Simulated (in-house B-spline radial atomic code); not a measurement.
Ionisation energies with and without relativity, with size and susceptibility from the Dirac run. Dirac energy differences include first-order Breit, QED and recoil terms. NIST's values go from ground level to ground level; the uncertainty of those that are theory runs from under 0.1 % in few-electron ions to several per cent in heavy many-electron ones. Computed with a B-spline radial code for spherical atoms: non-relativistic Hartree-Fock and Dirac-Hartree-Fock, averages of the configuration (point nuclei without relativity, finite nuclei with it).

```csv
ion,configuration,configuration after,ionisation non-relativistic (eV),ionisation Dirac Breit and QED (eV),tabulated value (eV),radius at density 0.001 (bohr),diamagnetic susceptibility (10⁻⁶ cm³/mol)
Mg3+,[He] 2s2 2p5,[He] 2s2 2p4,109.99,109.97,109.2654,2.011,-2.9046
Co3+,[Ar] 3d6,[Ar] 3d5,?,?,?,?,?
Se3+,[Ar] 3d10 4s2 4p1,[Ar] 3d10 4s2,?,?,?,?,?
Rh3+,[Kr] 4d6,[Kr] 4d5,45.93,45.34,42,3.149,-20.779
In3+,[Kr] 4d10,[Kr] 4d9,55.47,54.70,55.45,2.939,-20.109
Ta3+,[Xe] 4f14 5d2,[Xe] 4f14 5d1,35.07,33.99,35,3.386,-27.567
Fr3+,[Xe] 4f14 5d10 6s2 6p4,[Xe] 4f14 5d10 6s2 6p3,40.35,41.45,39.1,3.783,-39.873
Ra3+,[Xe] 4f14 5d10 6s2 6p5,[Xe] 4f14 5d10 6s2 6p4,?,?,?,?,?
Cm3+,[Rn] 5f7,[Rn] 5f6,43.35,35.05,37.7,3.44,-39.691
Md3+,[Rn] 5f12,[Rn] 5f11,51.09,40.70,40,3.268,-37.429
```

(1) Fill in the row of Co3+.

(2) Fill in the row of Se3+.

(3) Fill in the row of Ra3+.

## Answers

(1) ionisation non-relativistic (eV): 53.44; ionisation Dirac Breit and QED (eV): 53.10; tabulated value (eV): 51.27; radius at density 0.001 (bohr): 2.654; diamagnetic susceptibility (10⁻⁶ cm³/mol): -10.245.

(2) ionisation non-relativistic (eV): 41.72; ionisation Dirac Breit and QED (eV): 41.81; tabulated value (eV): 42.947; radius at density 0.001 (bohr): 3.303; diamagnetic susceptibility (10⁻⁶ cm³/mol): -14.768.

(3) ionisation non-relativistic (eV): 42.68; ionisation Dirac Breit and QED (eV): 43.88; tabulated value (eV): 41; radius at density 0.001 (bohr): 3.748; diamagnetic susceptibility (10⁻⁶ cm³/mol): -40.75.

Time and hardware: 40 timed runs behind this needed 0.03 to 2.3 s of wall time each (median 0.48 s), on one thread (processor not recorded).
